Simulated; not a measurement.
Coulomb parameter of the 6d shell of the hassium ion Hs3+ in the model configuration [Rn] 5f14 6d2.5 7s1 7p1.5, as a second difference U = [E(n + 0.25) + E(n - 0.25) - 2 E(n)] / (0.25)^2 with all orbitals relaxed. "Bare": the charge of the atom changes with n. "Screened": the 7p shell takes up the change at fixed total charge, which measures U(6d,6d) + U(7p,7p) - 2 U(6d,7p). Calculated with a radial shooting solver on a logarithmic mesh with Libxc functionals: Dirac Kohn-Sham, PBE, spin-unpolarised, spherical densities, finite nucleus; open shells are shared between the two j in proportion to 2j + 1; Fermi nuclear charge, rms radius 5.97 fm (estimated from 0.836 A^(1/3) + 0.57 fm).

[
 {"case": "start", "configuration": "[Rn] 5f14 6d2.5 7s1 7p1.5", "E - E(n) (eV)": "0.000"},
 {"case": "bare +0.25", "configuration": "[Rn] 5f14 6d2.75 7s1 7p1.5", "E - E(n) (eV)": "-9.231"},
 {"case": "bare -0.25", "configuration": "[Rn] 5f14 6d2.25 7s1 7p1.5", "E - E(n) (eV)": "9.952"},
 {"case": "screened +0.25", "configuration": "[Rn] 5f14 6d2.75 7s1 7p1.25", "E - E(n) (eV)": "-3.340"},
 {"case": "screened -0.25", "configuration": "[Rn] 5f14 6d2.25 7s1 7p1.75", "E - E(n) (eV)": "3.427"}
]

U(bare) = 11.542 eV, U(screened by 7p) = 1.391 eV, against the Slater integral F0(6d,6d) = 13.699 eV with frozen orbitals.

Cost: 5 timed runs behind this took 0.3 to 0.31 s of wall time each (median 0.31 s), on one thread (processor not recorded).
